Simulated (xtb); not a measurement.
xtb input (GFN1-xTB):

```bash
xtb mol.xyz --gfn 1 --opt tight --chrg 0 --uhf 2
```
mol.xyz:
```
2

In    -0.00000000    -0.00000000    -0.61884241
Cl     0.00000000     0.00000000     1.78372224
```

Output:

```
-----------------------------------------------------------
     |                   =====================                   |
     |                           x T B                           |
     |                   =====================                   |
     |                         S. Grimme                         |
     |          Mulliken Center for Theoretical Chemistry        |
     |                    University of Bonn                     |
      -----------------------------------------------------------

   xtb is free software: you can redistribute it and/or modify it under
   the terms of the GNU Lesser General Public License as published by
   the Free Software Foundation, either version 3 of the License, or
   (at your option) any later version.

   xtb is distributed in the hope that it will be useful,
   but WITHOUT ANY WARRANTY; without even the implied warranty of
   MERCHANTABILITY or FITNESS FOR A PARTICULAR PURPOSE.  See the
   GNU Lesser General Public License for more details.

   Cite this work as:
   * C. Bannwarth, E. Caldeweyher, S. Ehlert, A. Hansen, P. Pracht,
     J. Seibert, S. Spicher, S. Grimme, WIREs Comput. Mol. Sci., 2020, 11,
     e01493. DOI: 10.1002/wcms.1493

   for GFN2-xTB:
   * C. Bannwarth, S. Ehlert and S. Grimme., J. Chem. Theory Comput., 2019,
     15, 1652-1671. DOI: 10.1021/acs.jctc.8b01176
   for GFN1-xTB:
   * S. Grimme, C. Bannwarth, P. Shushkov, J. Chem. Theory Comput., 2017,
     13, 1989-2009. DOI: 10.1021/acs.jctc.7b00118
   for GFN0-xTB:
   * P. Pracht, E. Caldeweyher, S. Ehlert, S. Grimme, ChemRxiv, 2019, preprint.
     DOI: 10.26434/chemrxiv.8326202.v1
   for GFN-FF:
   * S. Spicher and S. Grimme, Angew. Chem. Int. Ed., 2020, 59, 15665-15673.
     DOI: 10.1002/anie.202004239

   for ALPB and GBSA implicit solvation:
   * S. Ehlert, M. Stahn, S. Spicher, S. Grimme, J. Chem. Theory Comput.,
     2021, 17, 4250-4261. DOI: 10.1021/acs.jctc.1c00471

   for ddCOSMO and CPCM-X implicit solvation:
   * M. Stahn, S. Ehlert, S. Grimme, J. Phys. Chem. A,
     2023, XX, XXXX-XXXX. DOI: 10.1021/acs.jpca.3c04382

   for DFT-D4:
   * E. Caldeweyher, C. Bannwarth and S. Grimme, J. Chem. Phys., 2017,
     147, 034112. DOI: 10.1063/1.4993215
   * E. Caldeweyher, S. Ehlert, A. Hansen, H. Neugebauer, S. Spicher,
     C. Bannwarth and S. Grimme, J. Chem. Phys., 2019, 150, 154122.
     DOI: 10.1063/1.5090222
   * E. Caldeweyher, J.-M. Mewes, S. Ehlert and S. Grimme, Phys. Chem. Chem. Phys.
     2020, 22, 8499-8512. DOI: 10.1039/D0CP00502A

   for sTDA-xTB:
   * S. Grimme and C. Bannwarth, J. Chem. Phys., 2016, 145, 054103.
     DOI: 10.1063/1.4959605

   in the mass-spec context:
   * V. Asgeirsson, C. Bauer and S. Grimme, Chem. Sci., 2017, 8, 4879.
[...]
        11                         -0.1091519              -2.9702
       ...                                ...                  ...
        18                          0.1301527               3.5416
      -------------------------------------------------------------
                  HL-Gap            0.0000000 Eh            0.0000 eV
             Fermi-level           -0.3093839 Eh           -8.4188 eV

 transition dipole moment (au) for excitation:           5           6
     X       Y       Z
   0.0000  -0.0000  -0.0000  total (au/Debye):    0.000   0.000
 dE (eV)             :    8.876
 oscillator strength :  0.50123E-29

 SCC (total)                   0 d,  0 h,  0 min,  0.004 sec
 SCC setup                      ...        0 min,  0.000 sec (  1.558%)
 Dispersion                     ...        0 min,  0.000 sec (  0.287%)
 classical contributions        ...        0 min,  0.000 sec (  0.100%)
 integral evaluation            ...        0 min,  0.001 sec ( 25.809%)
 iterations                     ...        0 min,  0.000 sec (  8.381%)
 molecular gradient             ...        0 min,  0.001 sec ( 23.577%)
 printout                       ...        0 min,  0.002 sec ( 39.892%)

         :::::::::::::::::::::::::::::::::::::::::::::::::::::
         ::                     SUMMARY                     ::
         :::::::::::::::::::::::::::::::::::::::::::::::::::::
         :: total energy              -5.571091157099 Eh    ::
         :: gradient norm              0.000001170477 Eh/a0 ::
         :: HOMO-LUMO gap              0.000000000000 eV    ::
         ::.................................................::
         :: SCC energy                -5.572837096868 Eh    ::
         :: -> electrostatic           0.000710010659 Eh    ::
         :: repulsion energy           0.002180519526 Eh    ::
         :: dispersion energy         -0.000434579757 Eh    ::
         :: halogen bond corr.         0.000000000000 Eh    ::
         :: add. restraining           0.000000000000 Eh    ::
         :: total charge               0.000000000001 e     ::
         :::::::::::::::::::::::::::::::::::::::::::::::::::::

           -------------------------------------------------
          |                Property Printout                |
           -------------------------------------------------

    * Orbital Energies and Occupations

         #    Occupation            Energy/Eh            Energy/eV
      -------------------------------------------------------------
         1        2.0000           -0.9356156             -25.4594
         2        2.0000           -0.6377190             -17.3532
         3        2.0000           -0.4934140             -13.4265
         4        2.0000           -0.4934140             -13.4265
         5        1.0000           -0.4653196             -12.6620
         6        0.3446           -0.1391193              -3.7856 (HOMO)
         7        0.3446           -0.1391193              -3.7856 (LUMO)
         8        0.1554           -0.1381221              -3.7585
         9        0.1554           -0.1381221              -3.7585
        10                         -0.1091519              -2.9702
        11                         -0.1091519              -2.9702
        12                         -0.1067688              -2.9053
        13                         -0.0683507              -1.8599
        14                         -0.0683507              -1.8599
        15                         -0.0621793              -1.6920
        16                         -0.0561490              -1.5279
        17                         -0.0561490              -1.5279
        18                          0.1301527               3.5416
      -------------------------------------------------------------
                  HL-Gap            0.0000000 Eh            0.0000 eV
             Fermi-level           -0.3093839 Eh           -8.4188 eV

  Mulliken/CM5 charges         n(s)   n(p)   n(d)
     1In   -0.07896 -0.07173   1.839  0.353  0.887
     2Cl    0.07896  0.07173   1.944  4.955  0.023

Wiberg/Mayer (AO) data.
largest (>0.10) Wiberg bond orders for each atom

 ---------------------------------------------------------------------------
     #   Z sym  total        # sym  WBO       # sym  WBO       # sym  WBO
 ---------------------------------------------------------------------------
     1  49 In   0.728 --     2 Cl   0.728
     2  17 Cl   0.728 --     1 In   0.728
 ---------------------------------------------------------------------------

Topologies differ in total number of bonds
Writing topology from bond orders to xtbtopo.mol

 dipole moment from electron density (au)
     X       Y       Z
  -0.0000   0.0000   0.1589  total (Debye):    0.404

           -------------------------------------------------
          |                Geometry Summary                 |
           -------------------------------------------------

      molecular mass/u    :      150.2710242
   center of mass at/Å    :        0.0000000       0.0000000      -0.0713403
  moments of inertia/u·Å² :        0.0000000E+00   0.1660358E+03   0.1660358E+03
Note: The following floating-point exceptions are signalling: IEEE_DIVIDE_BY_ZERO IEEE_UNDERFLOW_FLAG IEEE_DENORMAL
normal termination of xtb
rotational constants/cm⁻¹ :             Infinity   0.1015301E+00   0.1015301E+00

optimized geometry written to: xtbopt.xyz

           -------------------------------------------------
          | TOTAL ENERGY               -5.571091157099 Eh   |
          | GRADIENT NORM               0.000001170477 Eh/α |
          | HOMO-LUMO GAP               0.000000000000 eV   |
           -------------------------------------------------

------------------------------------------------------------------------
------------------------------------------------------------------------
 total:
 SCF:
 ANC optimizer:
```
